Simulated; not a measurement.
Species: Cn. Configuration: [Rn] 5f14 6d10 7s1 7p1 (a chosen configuration; the ground configuration is not known). Calculated with a radial shooting solver on a logarithmic mesh with Libxc functionals: scalar-relativistic Kohn-Sham, exchange-only LDA, spin-polarised, spherical densities, finite nucleus; open shells are filled with parallel spins first (spin-orbit coupling, left out, can overturn this in heavy ions); Fermi nuclear charge, rms radius 6.07 fm (estimated from 0.836 A^(1/3) + 0.57 fm).

Unscreened Slater integrals over Kohn-Sham orbitals (eV). They are taken over the spin-up orbitals.

integral,value
"F0(7p,7p)",5.7605
"F2(7p,7p)",2.9815
"F0(7p,6d)",7.3237
"F2(7p,6d)",2.1771
"G1(7p,6d)",1.1253
"G3(7p,6d)",0.82158
"F0(7p,7s)",7.0101
"G1(7p,7s)",3.0102
"F0(7p,6p)",7.5415
"F2(7p,6p)",1.3382
"G0(7p,6p)",0.17826
"G2(7p,6p)",0.24455
"F0(6d,6d)",14.132
"F2(6d,6d)",7.3869
"F4(6d,6d)",4.9062
"F0(6d,7s)",11.438
"G2(6d,7s)",4.0547
"F0(6d,6p)",16.505
"F2(6d,6p)",7.9192
"G1(6d,6p)",8.7798
"G3(6d,6p)",5.5171
"F0(7s,7s)",10.105
"F0(7s,6p)",12.395
"G1(7s,6p)",1.3624
"F0(6p,6p)",20.975
"F2(6p,6p)",11.480

Derived for the open shells (J is the average intra-shell exchange parameter used in DFT+U). 7p: J = F2/5 = 0.5963 eV.

Time and hardware: the calculation behind this took 0.4 s on one thread (processor not recorded).
